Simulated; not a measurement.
A geometry relaxed with PBE0-D3(BJ)/def2-TZVP, charge 0, multiplicity 1:

```xyz
3

F      1.2064    -0.2928     0.0000
Si    -0.0655     0.6980     0.0000
H     -1.1409    -0.4053     0.0000
```

**Question.** Write the SMILES and the bond lengths and angles.

**Answer.** `F[SiH]`
Bonded distances (Å): F1–Si2 1.612, Si2–H3 1.541. Angles (°): F1–Si2–H3 96.3.
